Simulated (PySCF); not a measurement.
Solvent effects on NMR parameters

Numbering as in the mapped SMILES `[CH2:1]=[CH:2][N:3]1[BH:4][NH:5][BH:6][NH:7][BH:8]1`. Each H is labelled by its parent atom. Ha(C1) is cis to N3; Hb(C1) is trans to N3.

GIAO PBE0/pcSseg-1 in PySCF on one PBE0-D3(BJ)/def2-SVP conformer, non-relativistic, equivalent nuclei averaged. Solvents enter as an IEF-PCM continuum (chloroform with ε = 4.7) around the gas-phase geometry. Shifts are referred to TMS, BF3·OEt2 computed in the same medium.

Gas phase, δ in ppm: C2 150.4, C1 100.7, B4/B8 29.1, B6 27.8, H(C2) 6.64, H(N5)/H(N7) 5.76, Ha(C1) 5.51, H(B4)/H(B8) 5.12, H(B6) 4.74, Hb(C1) 4.60. Dipole moment 1.08 D.

Question: How does each δ change in the continuum?

Answer: 
| atoms | environment | Δδ, chloroform |
| --- | --- | --- |
| C2 | alkene carbon bearing nitrogen | +1.8 |
| C1 | β carbon of an enol-ether or enamine type C=C | -0.3 |
| B4/B8 | boron bonded to 2 N, H, in a 6-membered ring | +0.5 |
| B6 | boron bonded to 2 N, H, in a 6-membered ring | +0.6 |
| H(C2) | hydrogen on an alkene carbon bearing nitrogen | +0.13 |
| H(N5)/H(N7) | hydrogen on a nitrogen bonded to 2 B, in a 6-membered ring | +0.44 |
| Ha(C1) | hydrogen on a β carbon of an enol-ether or enamine type C=C | +0.03 |
| H(B4)/H(B8) | hydrogen on a boron bonded to 2 N, in a 6-membered ring | -0.02 |
| H(B6) | hydrogen on a boron bonded to 2 N, in a 6-membered ring | -0.04 |
| Hb(C1) | hydrogen on a β carbon of an enol-ether or enamine type C=C | +0.07 |

Changes are relative to the gas phase. The dipole moment becomes 1.32 D in chloroform.

Question: Which of the listed nuclei move most (in ppm), and what does the model miss? (N and O are left out, as their reference compounds move with the solvent too.)

Answer: C2 (alkene carbon bearing nitrogen, +1.8 ppm) in chloroform. A continuum only polarises the solute; specific hydrogen bonds, the anisotropy of aromatic solvents and changes of geometry or conformer are outside it.

Time and hardware: of two timed runs behind this (PBE0/pcSseg-1 NMR shielding; inputs of 16 atoms), the shorter needed 18 s of wall time and the longer 23 s, on one thread of Arm Neoverse V2. The hosts were shared with other jobs.
